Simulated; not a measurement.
Input (PBE0/def2-TZVP) for CuH in a triplet state, an excited state (the ground state is a closed-shell singlet):

Input:
```yaml
crystal:
  periodic: [false, false, false]
  atoms:
    - {symbol: Cu, position_ang: [-0.00000000, -0.00000000, -0.05332008]}
    - {symbol: H, position_ang: [0.00000000, 0.00000000, 1.54628228]}
basis:
  gaussian:
    orbitals: def2-TZVP
hamiltonian:
  xc: {name: PBE0}
magnetization: {spin_polarized: true, initial_magnetization: 2}
relax: {f_tol: 0.003, max_steps: 100}
```

Output:

```
WARN dft: RAYON_NUM_THREADS=1 ignored (pool sized by the plan → 1); use --threads N
Functional definition: PBE0
integrals: 0.01 GiB planned
539 factors; integrals over basis functions are off by at most 3.9e-4 eV
mean field: 0.17 GiB planned
mean field evaluation 1: about -44646.0829 eV, gradient 2.3e1 eV
mean field evaluation 2: about -44638.6283 eV, gradient 7.5e1 eV
mean field evaluation 4: about -44647.0927 eV, gradient 2.5e0 eV
mean field evaluation 8: about -44647.1449 eV, gradient 2.2e-1 eV
mean field evaluation 16: about -44647.1451 eV, gradient 1.8e-4 eV
mean field -44647.14507859 eV, -1640.7523187163 hartree, gradient 2.5e-5 eV, S^2 2.004032; 2 other end points of the search recorded, 0 dependent functions left out
the calculation of the forces begins
reference -44647.14511331 eV, -1640.7523199921 hartree; 16, 14 occupied and 35, 37 virtual orbitals, 539 factors
relax step   1: F+E_penalty+E_count = -44647.14507859 eV  Δ(F+E_penalty+E_count) = +0.000e0 eV  max|allowed force component| = 1.857e-1 eV/Å  Δτ_max = 0.0000 Å  (61 SCF iters, accepted)
these checks for a lower state are left out or cut short: starts, cluster_reference, orbital_swaps, neighbouring_geometries, increment
integrals: 0.01 GiB planned
539 factors; integrals over basis functions are off by at most 4.0e-4 eV
mean field: 0.17 GiB planned
mean field evaluation 32: about -44647.1468 eV, gradient 4.2e-4 eV
mean field -44647.14683275 eV, -1640.7523831804 hartree, gradient 2.6e-5 eV, S^2 2.003885; 0 other end points of the search recorded, 0 dependent functions left out
the calculation of the forces begins
reference -44647.14686754 eV, -1640.7523844590 hartree; 16, 14 occupied and 35, 37 virtual orbitals, 539 factors
relax step   2: F+E_penalty+E_count = -44647.14683275 eV  Δ(F+E_penalty+E_count) = -1.754e-3 eV  max|allowed force component| = 9.424e-2 eV/Å  Δτ_max = 0.0062 Å  (33 SCF iters, accepted)
these checks for a lower state are left out or cut short: starts, cluster_reference, orbital_swaps, neighbouring_geometries, increment
integrals: 0.01 GiB planned
539 factors; integrals over basis functions are off by at most 4.1e-4 eV
mean field: 0.17 GiB planned
mean field -44647.14740108 eV, -1640.7524040661 hartree, gradient 2.5e-5 eV, S^2 2.003745; 0 other end points of the search recorded, 0 dependent functions left out
the calculation of the forces begins
reference -44647.14743594 eV, -1640.7524053473 hartree; 16, 14 occupied and 35, 37 virtual orbitals, 539 factors
relax step   3: F+E_penalty+E_count = -44647.14740108 eV  Δ(F+E_penalty+E_count) = -5.683e-4 eV  max|allowed force component| = 4.462e-3 eV/Å  Δτ_max = 0.0062 Å  (34 SCF iters, accepted)
these checks for a lower state are left out or cut short: starts, cluster_reference, orbital_swaps, neighbouring_geometries, increment
integrals: 0.01 GiB planned
539 factors; integrals over basis functions are off by at most 4.1e-4 eV
mean field: 0.17 GiB planned
mean field -44647.14740221 eV, -1640.7524041079 hartree, gradient 1.6e-5 eV, S^2 2.003753; 0 other end points of the search recorded, 0 dependent functions left out
the calculation of the forces begins
reference -44647.14743707 eV, -1640.7524053890 hartree; 16, 14 occupied and 35, 37 virtual orbitals, 539 factors
relax step   4: F+E_penalty+E_count = -44647.14740221 eV  Δ(F+E_penalty+E_count) = -1.137e-6 eV  max|allowed force component| = 1.138e-3 eV/Å  Δτ_max = 0.0003 Å  (28 SCF iters, accepted)
integrals: 0.01 GiB planned
539 factors; integrals over basis functions are off by at most 4.1e-4 eV
mean field: 0.17 GiB planned
mean field evaluation 64: about -44647.1474 eV, gradient 6.3e-4 eV
mean field -44647.14740221 eV, -1640.7524041079 hartree, gradient 1.6e-5 eV, S^2 2.003753; 3 other end points of the search recorded, 0 dependent functions left out
the calculation of the forces begins
reference -44647.14743707 eV, -1640.7524053890 hartree; 16, 14 occupied and 35, 37 virtual orbitals, 539 factors
Total energy: -44647.14743707 eV, -1640.7524053890 hartree
Atom 0 at     0.000000    -0.000000    -0.041177 Å, force    -0.000000     0.000000     0.001138 eV/Å
Atom 1 at    -0.000000     0.000000     1.534140 Å, force     0.000000    -0.000000    -0.001138 eV/Å
Dipole moment:     0.000000    -0.000000     0.065591 e Å
```
